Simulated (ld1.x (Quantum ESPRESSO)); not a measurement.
Pseudopotential generation for gadolinium (Gd): ultrasoft, PBEsol, fully relativistic.

```
Element                 : Gd (Z = 64)
Generator               : ld1.x (Quantum ESPRESSO) 7.5
Type                    : ultrasoft
Functional              : PBEsol
Relativity              : fully relativistic
Frozen core             : [Kr] 4d10
Valence charge          : 18
Reference configuration : 4f7 5s2 5p6 5d1 6s1.75 6p0.25
Partial waves           : 5s (bound): rcut 1.90, rcutus 2.30 bohr; 6s (bound): rcut 1.90, rcutus 2.30 bohr; 5p (bound): rcut 2.05, rcutus 2.50 bohr; 6p (bound): rcut 2.05, rcutus 2.50 bohr; 5d (bound): rcut 1.90, rcutus 2.50 bohr; 5d channel at 0.55 Ry: rcut 1.90, rcutus 2.50 bohr; 4f (bound): rcut 0.90, rcutus 1.15 bohr; 4f channel at 0.1 Ry: rcut 0.90, rcutus 1.15 bohr
Local potential         : all-electron potential smoothed inside 1.60 bohr (lloc = -1)
Core correction         : Bessel-smoothed model core inside 1.10 bohr
Augmentation charge     : built from norm-conserving waves at rcut, not smoothed further
```

Open shells are filled in proportion to 2j + 1 (rel_dist='average').

All-electron outer shells of the reference configuration (PBEsol, scalar-relativistic, ld1.x):

```
shell  level (eV)  outermost node (bohr)  outermost maximum (bohr)
   4p     -276.42                   0.29                      0.54
   4d     -147.93                   0.27                      0.56
   5s      -50.10                   0.65                      1.20
   5p      -27.61                   0.70                      1.35
   4f       -9.07                      –                      0.56
   6s       -4.34                   1.60                      3.37
   5d       -2.82                   0.79                      1.95
   6p       -1.48                   1.92                      4.55
```

(1) Is the overlap operator S = 1 + Σ q|β⟩⟨β| positive definite (Bessel basis up to 400 Ry)?

Answers

(1) No: its lowest eigenvalue is -0.241, in the p1/2 channel, so the generalised eigenproblem breaks down once the basis is large enough.

Its largest configuration-test error is +688 meV (4f7 5s2 5p6 5d1 6s1 6p0). Test run stopped at test 4 of 7 (negative norm?).

A Bessel basis up to 400 Ry misses an occupied level by 0.11 Ry, so cutoffs and ghosts were not judged. Its overlap operator is not positive definite in a basis up to 400 Ry (lowest eigenvalue s -0.06, p1/2 -0.24, p3/2 -0.16), so the file is unfit for use: the generalised eigenproblem breaks down once the basis is large enough, and its test numbers describe a broken file. The potential misses its own reference levels by up to 1.6 eV, so it is not fit for use.

The calculation behind this needed 3.5 s of wall time on one thread (processor not recorded).
